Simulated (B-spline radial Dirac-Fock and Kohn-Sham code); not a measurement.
Photoemission from Bh⁵⁺ at 8290 eV, detector at θ = 54.7°, φ = 0°

System: bohrium as Bh⁵⁺, 1s2 2s2 2p6 3s2 3p6 3d10 4s2 4p6 4d10 4f14 5s2 5p6 5d10 5f14 6s2 6p6 6d2 (predicted ground configuration). Model: Dirac-Hartree-Slater photoionisation with a Latter tail; cross sections with all multipoles, angular parameters from the dipole term and its interference with E2. Program: a radial atomic solver. Thresholds are orbital energies of the model. For linearly polarised light dσ/dΩ = σ/(4π) [1 + β P₂(cos θ) + (δ + γ cos²θ) sin θ cos φ], with θ from the polarisation vector and φ the angle between the beam and the projection of the electron momentum on the plane normal to the polarisation. The dipole factor is 1 + βP₂ and the non-dipole term is the rest of the bracket. Open shells are filled statistically over j.

Input of the calculation (task.json; shells as n, l, electrons):

```json
{"items": [{
  "Z": 107,
  "q": 5,
  "cfg": [[1, 0, 2], [2, 0, 2], [2, 1, 6], [3, 0, 2], [3, 1, 6], [3, 2, 10], [4, 0, 2], [4, 1, 6], [4, 2, 10], [4, 3, 14], [5, 0, 2], [5, 1, 6], [5, 2, 10], [5, 3, 14], [6, 0, 2], [6, 1, 6], [6, 2, 2]],
  "A": 270,
  "rrms": 5.9733,
  "do": "xps",
  "hv": [50.7, 88.9, 100, 112.0, 130.0, 182.0, 200, 233.0, 276.0, 300, 381.0, 459.0, 486.0, 1140.0, 1180.0, 1253.6, 1486.9, 2000, 2030.0, 2330.0, 2984.4, 3290.0, 4680.0, 5480.0, 5560.0, 6620.0, 8290.0, 9251.7, 11600.0]
}]}
```

Run with: `python xray2_run.py task.json out`

| subshell | threshold (eV) | σ (kb) | β | γ | δ | dipole factor | non-dipole term | dσ/dΩ (kb/sr) |
| --- | --- | --- | --- | --- | --- | --- | --- | --- |
| 3p3/2 | 6567.9 | 30.6 | 1.13 | 0.19 | 0.037 | 1.001 | +0.082 | 2.64 |
| 3d3/2 | 5863.0 | 40.4 | 0.99 | -0.28 | 0.064 | 1.001 | -0.024 | 3.14 |
| 3d5/2 | 5495.2 | 51.4 | 1.18 | -0.07 | 0.061 | 1.001 | +0.030 | 4.22 |
| 4s | 2565.9 | 2.68 | 1.47 | 0.76 | -0.011 | 1.001 | +0.198 | 0.255 |
| 4p1/2 | 2351.1 | 3.55 | 1.65 | 0.14 | -0.027 | 1.001 | +0.017 | 0.288 |
| 4p3/2 | 1780.7 | 8.74 | 1.60 | -0.06 | 0.013 | 1.001 | -0.005 | 0.694 |
| 4d3/2 | 1441.0 | 8.27 | 1.40 | 0.35 | 0.091 | 1.001 | +0.169 | 0.770 |
| 4d5/2 | 1344.0 | 10.6 | 1.36 | 0.55 | 0.077 | 1.001 | +0.211 | 1.02 |
| 4f5/2 | 895.6 | 3.07 | 1.02 | 1.23 | 0.262 | 1.001 | +0.549 | 0.379 |
| 4f7/2 | 867.4 | 3.65 | 0.96 | 1.28 | 0.268 | 1.001 | +0.566 | 0.456 |
| 5s | 680.0 | 0.854 | 1.51 | 0.51 | -0.013 | 1.001 | +0.128 | 0.0767 |
| 5p1/2 | 586.0 | 1.07 | 1.71 | 0.05 | -0.025 | 1.002 | -0.007 | 0.0846 |
| 5p3/2 | 428.2 | 2.40 | 1.66 | -0.03 | 0.016 | 1.001 | +0.004 | 0.192 |
| 5d3/2 | 289.6 | 1.91 | 1.45 | 0.46 | 0.087 | 1.001 | +0.197 | 0.182 |
| 5d5/2 | 266.5 | 2.40 | 1.38 | 0.65 | 0.075 | 1.001 | +0.237 | 0.237 |
| 5f5/2 | 106.1 | 0.522 | 1.01 | 1.26 | 0.253 | 1.001 | +0.549 | 0.0644 |
| 5f7/2 | 101.7 | 0.611 | 0.96 | 1.30 | 0.259 | 1.001 | +0.567 | 0.0762 |
| 6s | 162.3 | 0.200 | 1.52 | 0.45 | -0.014 | 1.001 | +0.112 | 0.0177 |
| 6p1/2 | 130.3 | 0.222 | 1.72 | 0.04 | -0.024 | 1.002 | -0.009 | 0.0175 |
| 6p3/2 | 99.54 | 0.445 | 1.68 | -0.02 | 0.017 | 1.001 | +0.007 | 0.0357 |
| 6d3/2 | 61.71 | 0.0483 | 1.46 | 0.48 | 0.086 | 1.001 | +0.202 | 0.00463 |
| 6d5/2 | 58.81 | 0.0595 | 1.38 | 0.66 | 0.075 | 1.001 | +0.242 | 0.00589 |
